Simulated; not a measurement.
Species: Np. Configuration: [Rn] 5f5 7s2 (not the ground configuration).

Calculated with a radial shooting solver on a logarithmic mesh with Libxc functionals: Dirac Kohn-Sham, PBE, spin-unpolarised, spherical densities, finite nucleus; open shells are shared between the two j in proportion to 2j + 1; Fermi nuclear charge, rms radius 5.7436 fm.

Energy parts (Ry):
part                        energy
total                  -57720.0579
kinetic                 70993.6925
electron-nucleus      -149256.6113
Hartree                 21519.4127
exchange-correlation     -976.5517

Orbitals (lengths in bohr, moments of r in powers of bohr; r(max) is where P^2 peaks; r(90%) holds 90 % of the orbital's charge):
| orbital | occ. | eigenvalue (Ry) | <r> | r(90%) | <r^4> | r(max) | small-component weight |
|---|---|---|---|---|---|---|---|
| 1s1/2 | 2 | -8726.602 | 0.01344 | 0.0249 | 1.853e-07 | 0.007972 | 1.30e-01 |
| 2s1/2 | 2 | -1636.457 | 0.05562 | 0.0881 | 0.00002500 | 0.04778 | 3.08e-02 |
| 2p1/2 | 2 | -1580.305 | 0.04494 | 0.0762 | 0.00001422 | 0.03397 | 3.10e-02 |
| 2p3/2 | 4 | -1283.470 | 0.05531 | 0.0899 | 0.00002734 | 0.04303 | 2.61e-02 |
| 3s1/2 | 2 | -414.4009 | 0.1448 | 0.214 | 0.0008884 | 0.1349 | 1.06e-02 |
| 3p1/2 | 2 | -388.4589 | 0.1359 | 0.206 | 0.0007506 | 0.1247 | 1.06e-02 |
| 3p3/2 | 4 | -319.8736 | 0.1545 | 0.232 | 0.001208 | 0.1427 | 9.13e-03 |
| 3d3/2 | 4 | -278.2952 | 0.1332 | 0.207 | 0.0007627 | 0.1097 | 9.02e-03 |
| 3d5/2 | 6 | -264.4575 | 0.1387 | 0.214 | 0.0008735 | 0.1144 | 8.66e-03 |
| 4s1/2 | 2 | -106.1025 | 0.3146 | 0.451 | 0.01794 | 0.3001 | 3.86e-03 |
| 4p1/2 | 2 | -94.29567 | 0.3126 | 0.453 | 0.01819 | 0.2958 | 3.76e-03 |
| 4p3/2 | 4 | -76.31867 | 0.3493 | 0.504 | 0.02800 | 0.3305 | 3.21e-03 |
| 4d3/2 | 4 | -57.38914 | 0.3456 | 0.512 | 0.02922 | 0.3181 | 3.00e-03 |
| 4d5/2 | 6 | -54.09235 | 0.3566 | 0.527 | 0.03290 | 0.3281 | 2.86e-03 |
| 4f5/2 | 6 | -29.20384 | 0.3448 | 0.534 | 0.03449 | 0.2784 | 2.52e-03 |
| 4f7/2 | 8 | -28.33669 | 0.3502 | 0.542 | 0.03654 | 0.2827 | 2.47e-03 |
| 5s1/2 | 2 | -23.49936 | 0.6540 | 0.923 | 0.3208 | 0.6220 | 1.25e-03 |
| 5p1/2 | 2 | -18.86751 | 0.6794 | 0.967 | 0.3836 | 0.6392 | 1.16e-03 |
| 5p3/2 | 4 | -14.56310 | 0.7587 | 1.08 | 0.5971 | 0.7111 | 9.65e-04 |
| 5d3/2 | 4 | -7.75290 | 0.8484 | 1.24 | 1.013 | 0.7669 | 7.68e-04 |
| 5d5/2 | 6 | -7.11420 | 0.8767 | 1.28 | 1.158 | 0.7904 | 7.26e-04 |
| 6s1/2 | 2 | -3.44552 | 1.453 | 2.07 | 8.062 | 1.327 | 2.99e-04 |
| 6p1/2 | 2 | -2.12052 | 1.632 | 2.36 | 13.56 | 1.450 | 2.35e-04 |
| 6p3/2 | 4 | -1.44701 | 1.890 | 2.75 | 25.03 | 1.653 | 1.75e-04 |
| 7s1/2 | 2 | -0.28285 | 4.182 | 6.16 | 620.6 | 3.551 | 3.27e-05 |
| 5f5/2 | 2.14286 | -0.13600 | 1.500 | 2.51 | 28.31 | 1.022 | 3.02e-04 |
| 5f7/2 | 2.85714 | -0.07178 | 1.591 | 2.70 | 46.15 | 1.044 | 2.82e-04 |

The highest occupied level is 5f7/2 at -0.977 eV. The density falls to 0.001 e/bohr^3 at r = 5.29 bohr. Summed over all electrons, <r^2> = 100.7 bohr^2, which gives a Langevin (diamagnetic) susceptibility term of -79.8 x 10^-6 cm^3/mol. The electron density at the nucleus is 6.755e+06 e/bohr^3.

The calculation behind this took 0.21 s on one thread (processor not recorded).
